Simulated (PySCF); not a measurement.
Species: C2H6AlIO.
SMILES with atom numbers: `[CH3:1][CH2:2][O:3][AlH:4][I:5]` (hydrogens: H6, H7, H8 on C1; H9, H10 on C2; H11 on Al4)

Computed by this run: PySCF 2.14.0, PBE0-D3(BJ)/def2-SVP geometry optimisation, gas phase, def2 core potentials past Kr; density fitting, grid level 1; the optimiser is geomeTRIC in internal coordinates, started from a GFN2-xTB structure with every atom displaced at random (about 0.01 Å).

Step 0: E = -18906.6745 eV
```
atom  x, y, z in Å  |  force x, y, z in eV/Å
C1     -1.5721    0.4292   -0.2197   -0.107   0.871  -0.149
C2     -0.6636   -0.6729    0.1977    0.999   0.526   0.508
O3      0.6616   -0.3189   -0.0350    0.788  -0.004  -0.134
Al4     2.2318    0.2386   -0.3066   -0.931  -1.181  -0.315
I5      3.9486   -1.0279   -1.6013   -0.265   0.108   0.158
H6     -1.4714    0.6669   -1.2873    0.093  -0.092  -0.119
H7     -1.3525    1.3568    0.3360    0.002  -0.095   0.015
H8     -2.6090    0.1756   -0.0414   -0.658  -0.179   0.134
H9     -0.8822   -1.5740   -0.3472   -0.307  -0.924  -0.427
H10    -0.7860   -0.8831    1.2774   -0.077  -0.078  -0.067
H11     2.5329    1.5840    0.2877    0.463   1.048   0.396
```

Question: Estimate the geometry and energy of step 1. (The exact step hangs on the optimiser's Hessian estimate; all steps are aligned on step 0, rigid shifts and turns removed.)

Answer: E = -18906.7815 eV, largest force 0.160 eV/Å
```
atom  x, y, z in Å  |  force x, y, z in eV/Å
C1     -1.5632    0.4308   -0.2334   -0.025  -0.023   0.025
C2     -0.6284   -0.6859    0.1869   -0.085  -0.032  -0.072
O3      0.6955   -0.3463   -0.0285    0.002   0.079   0.080
Al4     2.2053    0.3187   -0.2563    0.029  -0.133  -0.083
I5      3.7372   -1.0965   -1.5992    0.055   0.115   0.050
H6     -1.4460    0.6513   -1.3042    0.005   0.006  -0.050
H7     -1.3428    1.3484    0.3314   -0.004   0.043   0.021
H8     -2.6152    0.1630   -0.0524   -0.005  -0.035   0.004
H9     -0.8710   -1.6134   -0.3719    0.048   0.104   0.060
H10    -0.7788   -0.9144    1.2577   -0.007  -0.018   0.015
H11     2.6455    1.7185    0.3302   -0.013  -0.106  -0.051
```

The energy changes by -0.1070 eV. The first-order estimate −F·Δx gives -0.2824 eV and the mean of the old and new forces, exact on a quadratic surface, -0.1108 eV. The step makes an angle of 72° with the force vector and moves no atom by more than 0.222 Å.

The cost below is that of the whole optimisation. Time: 2.1 min of wall time; peak memory 0.50 GiB. Hardware: one thread, Arm Neoverse V1 (aarch64), on a shared host.
